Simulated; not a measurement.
Results of a calculation; reference values are marked as such.
Bk10+, 87 electrons, occupied as [Hg] 5f5 6p2.

Code: a radial shooting solver on a logarithmic mesh with Libxc functionals. Model: non-relativistic Kohn-Sham, PBE, spin-polarised, spherical densities, point nucleus; open shells are filled with parallel spins first (spin-orbit coupling, left out, can overturn this in heavy ions); relativity is left out, which matters for an element this heavy.

Energy parts (hartree):
| part | energy |
|---|---|
| total | -29078.4056 |
| kinetic | 29073.2137 |
| electron-nucleus | -68487.1721 |
| Hartree | 10804.7131 |
| exchange-correlation | -469.1604 |

Orbitals (lengths in bohr, moments of r in powers of bohr; <r^-3> diverges for s and p1/2; r(max) is where P^2 peaks):
orbital  occ.  eigenvalue (hartree)  <r^-3>      <r^2>   r(max)
1s up       1             -4126.668       -  0.0003244  0.01035
1s down     1             -4126.663       -  0.0003244  0.01035
2s up       1             -728.2628       -   0.004961  0.05591
2s down     1             -728.2577       -   0.004961  0.05591
2p up       3             -706.0677   33200   0.003637  0.04324
2p down     3             -706.0624   33200   0.003637  0.04324
3s up       1             -191.0433       -    0.02964   0.1506
3s down     1             -190.9987       -    0.02964   0.1506
3p up       3             -180.0603    7603    0.02697   0.1409
3p down     3             -180.0185    7604    0.02697   0.1409
3d up       5             -159.5370    1392    0.02030   0.1096
3d down     5             -159.5056    1392    0.02029   0.1096
4s up       1             -53.74892       -     0.1306   0.3261
4s down     1             -53.72889       -     0.1306   0.3261
4p up       3             -48.58206    2017     0.1304   0.3223
4p down     3             -48.56052    2017     0.1303   0.3223
4d up       5             -38.92355   341.8     0.1276   0.3089
4d down     5             -38.89833   341.8     0.1275   0.3090
4f up       7             -25.47242   90.78     0.1160   0.2592
4f down     7             -25.43526   90.79     0.1159   0.2593
5s up       1             -16.17059       -     0.5293   0.6596
5s down     1             -16.02275       -     0.5268   0.6586
5p up       3             -14.08371   513.3     0.5689   0.6762
5p down     3             -13.93028   517.3     0.5658   0.6750
5d up       5             -10.37723   75.20     0.6755   0.7155
5d down     5             -10.21179   75.98     0.6707   0.7137
6s up       1              -6.28557       -      2.071    1.320
6s down     1              -6.09600       -      2.101    1.322
5f up       5              -5.91918   13.49      1.027   0.8189
5f down     0              -5.73354   13.69      1.022   0.8143
6p up       2              -5.54883   127.2      2.342    1.396
6p down     0              -5.36996   123.4      2.390    1.402
6d up       0              -4.31115   17.37      3.081    1.588
6d down     0              -4.16223   16.42      3.183    1.605
7s up       0              -3.33268       -      6.277    2.412
7s down     0              -3.25255       -      6.414    2.433

The highest occupied level is 6p up at -150.99 eV. The configuration is held as typed, so some empty levels lie below it. Summed over all electrons, <r^2> = 29.58 bohr^2, which gives a Langevin (diamagnetic) susceptibility term of -23.4 x 10^-6 cm^3/mol. The electron density at the nucleus is 6.601e+05 e/bohr^3. For comparison, the ionisation energy in NIST's Atomic Spectra Database is 171 eV (theoretical). In exact Kohn-Sham theory the highest level is minus the ionisation energy, but local and semilocal functionals leave it too shallow, through self-interaction and a potential that decays too fast; potentials with the right tail come closer. The density falls to 0.001 e/bohr^3 at r = 2.72 bohr. The spin density at the nucleus is -2.830 e/bohr^3 (1s -0.362, 2s -0.410, 3s -0.983, 4s 0.016, 5s -3.820, 6s 2.730).

Run time: the run behind this took 0.28 s of wall time on one thread (processor not recorded).
